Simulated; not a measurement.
Results of a calculation; reference values are marked as such.
All-electron atom: the lanthanum ion La42+ in [He] 2s2 2p4 3s2 3p5 (not the ground configuration). Level of theory: scalar-relativistic Kohn-Sham, PBE, spin-polarised, spherical densities, point nucleus; open shells are filled with parallel spins first (spin-orbit coupling, left out, can overturn this in heavy ions) (a radial shooting solver on a logarithmic mesh with Libxc functionals).

Unscreened Slater integrals over Kohn-Sham orbitals (eV). They are taken over the spin-up orbitals. Empty in this configuration: 3d.

F0(3p,3p): 99.417
F2(3p,3p): 49.882
F0(3p,3s): 97.529
G1(3p,3s): 62.833
F0(3p,2p): 131.36
F2(3p,2p): 33.894
G0(3p,2p): 13.399
G2(3p,2p): 14.885
F0(3p,3d): 104.84
F2(3p,3d): 50.147
G1(3p,3d): 51.941
G3(3p,3d): 35.236
F0(3s,3s): 96.023
F0(3s,2p): 125.72
G1(3s,2p): 13.057
F0(3s,3d): 102.69
G2(3s,3d): 38.706
F0(2p,2p): 270.68
F2(2p,2p): 128.85
F0(2p,3d): 143.83
F2(2p,3d): 45.136
G1(2p,3d): 43.063
G3(2p,3d): 24.890
F0(3d,3d): 114.24
F2(3d,3d): 59.353
F4(3d,3d): 38.471

Derived for the open shells (J is the average intra-shell exchange parameter used in DFT+U). 2p: J = F2/5 = 25.77 eV. 3p: J = F2/5 = 9.976 eV.

Run time: the run behind this took 0.11 s of wall time on one thread (processor not recorded).
